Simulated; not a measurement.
All-electron atom: H in 1s0.75 2p0.25 (fractional occupations, a model configuration). Method: non-relativistic Kohn-Sham, PBEsol, spin-polarised, spherical densities, point nucleus; open shells are filled with parallel spins first; computed with a radial shooting solver on a logarithmic mesh with Libxc functionals.

Radial electron density D(r) = 4 pi r^2 rho(r):

r (bohr),D(r) (e/bohr)
0.1151,0.03464
0.1277,0.04157
0.1417,0.04973
0.156,0.05853
0.1731,0.06958
0.192,0.08240
0.2131,0.09716
0.2364,0.1140
0.2624,0.1331
0.2911,0.1544
0.323,0.1780
0.3584,0.2037
0.3977,0.2312
0.4413,0.2601
0.4897,0.2897
0.5433,0.3191
0.6029,0.3472
0.669,0.3726
0.7423,0.3939
0.8236,0.4096
0.9139,0.4180
1.014,0.4179
1.125,0.4085
1.249,0.3893
1.374,0.3634
1.525,0.3276
1.692,0.2857
1.878,0.2404
2.083,0.1947
2.312,0.1515
2.565,0.1133
2.846,0.08174
3.158,0.05736
3.504,0.03996
3.888,0.02861
4.314,0.02205
4.787,0.01893
5.312,0.01828
5.894,0.01949
6.54,0.02152
7.257,0.02362
8.052,0.02519
8.935,0.02560
9.914,0.02416
11,0.02093
12.11,0.01706
13.44,0.01271
14.91,0.008799
16.54,0.005632
18.36,0.003301
20.37,0.001744
22.6,0.0008154
25.08,0.0003322
27.83,0.0001166

D(r) has 2 maxima, at r = 0.959, 8.72 bohr, and minima at 5.19 bohr, inside which lie 0.78 electrons.

Cost: the run behind this needed 0.12 s on one thread (processor not recorded).
